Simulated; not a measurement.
Correlation energies from several functionals, in hartree. Species: Kr [Kr]; Mc [Rn] 5f14 6d10 7s2 7p3. All-electron calculation, non-relativistic Kohn-Sham, exchange-only PBE, spin-polarised, spherical densities, point nucleus. Program: a radial shooting solver on a logarithmic mesh with Libxc functionals. Every spin shell is full or empty, so the densities are truly spherical. Functionals are evaluated on that one density, not self-consistently.

functional       Kr       Mc
PW92        -3.2665  -12.514
VWN5        -3.2811  -12.562
PZ          -3.2647  -12.532
Wigner      -1.9075  -6.1763
Chachiyo    -3.2189  -12.392
PBE         -1.7610  -7.6146
PBEsol      -2.0113  -8.4569
LYP         -1.7484  -6.3883
AM05        -3.0183  -11.882
OP (B88)    -1.6873  -6.3034
TPSS        -1.7647  -7.6067
revTPSS     -1.7920  -7.6595
r2SCAN      -1.7722  -7.6682
B95         -2.1093  -9.5368
Tao-Mo      -1.6824  -7.4813

Cost: of two timed runs behind this, the shorter needed 0.15 s of wall time and the longer 0.32 s, on one thread (processor not recorded).
